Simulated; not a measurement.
Two members of one family (InH3 adduct), computed with an electronic-structure code in the gas phase; def2 core potentials for In, no spin–orbit coupling. The two geometries come from different levels. Binding counts from free atoms in the multiplicity of their measured ground term, without zero-point energy. The structures are stationary points that may keep the symmetry of their start.

First: In(NCMe)H3 (singlet, charge 0, PBE-D4/def2-SVP geometry).

```xyz
10

In   -1.3693   -1.8607    1.3802
N    -0.1213   -0.1799    0.1326
C     0.4682    0.6283   -0.4665
C     1.2015    1.6354   -1.2124
H     2.2902    1.4391   -1.1504
H     0.9960    2.6419   -0.7987
H     0.8957    1.6175   -2.2778
H    -2.9488   -1.2201    0.9761
H    -0.6640   -1.4712    2.9356
H    -0.7483   -3.2303    0.4811
```

```tsv
level	HOMO (eV)	LUMO (eV)	gap (eV)	binding per atom (eV)
LDA (SPW92)/def2-TZVP	-6.05	-1.76	4.29	3.97
PBE-D4/def2-SVP	-5.90	-1.45	4.45	3.56
BLYP-D4/def2-TZVP	-5.88	-1.46	4.42	3.48
PBE0-D4/def2-SVP	-7.06	-0.37	6.69	3.49
BHLYP-D4/def2-TZVP	-8.21	0.45	8.66	3.37
```

Second: In(NH2Me)H3 (singlet, charge 0, PBE0-D4/def2-SVP geometry).

| atom | x (Å) | y (Å) | z (Å) |
| --- | --- | --- | --- |
| In1 | 1.658 | 0.580 | 0.545 |
| N2 | -0.687 | 0.335 | 0.176 |
| C3 | -1.038 | -0.814 | -0.655 |
| H4 | -1.020 | 1.203 | -0.243 |
| H5 | -1.133 | 0.273 | 1.091 |
| H6 | -2.124 | -0.918 | -0.819 |
| H7 | -0.541 | -0.720 | -1.631 |
| H8 | -0.663 | -1.731 | -0.181 |
| H9 | 2.096 | 0.734 | -1.138 |
| H10 | 1.885 | -0.963 | 1.327 |
| H11 | 1.567 | 2.019 | 1.528 |

Q: Estimate how these quantities change from the first to the second (second minus first).

A: 
| level | Δ HOMO (eV) | Δ LUMO (eV) | Δ gap (eV) | Δ binding per atom (eV) |
| --- | --- | --- | --- | --- |
| LDA (SPW92)/def2-TZVP | -0.13 | 0.49 | 0.62 | -0.50 |
| PBE-D4/def2-SVP | -0.11 | 0.70 | 0.81 | -0.48 |
| BLYP-D4/def2-TZVP | -0.13 | 0.40 | 0.53 | -0.44 |
| PBE0-D4/def2-SVP | -0.14 | 0.38 | 0.52 | -0.44 |
| BHLYP-D4/def2-TZVP | -0.18 | -0.20 | -0.03 | -0.37 |

Time and hardware: 14 timed runs behind this (inputs of 10 to 11 atoms) took 0.8 to 38 s of wall time each (median 2.7 s), on 4 threads of Arm Neoverse V1 or Intel Xeon at 2.5 GHz. For example: PBE-D4/def2-SVP single point (2 runs, 10 to 11 atoms), 0.8 to 2.3 s each; BLYP-D4/def2-TZVP single point (2 runs, 10 to 11 atoms), 1.8 to 4.6 s each; PBE0-D4/def2-TZVP single point (2 runs, 10 to 11 atoms), 2 to 8 s each; PBE0-D4/def2-SVP relaxation (11 atoms), 38 s. Each time covers all that its run computed. The hosts were shared, so the times are rough. The program was a development build.
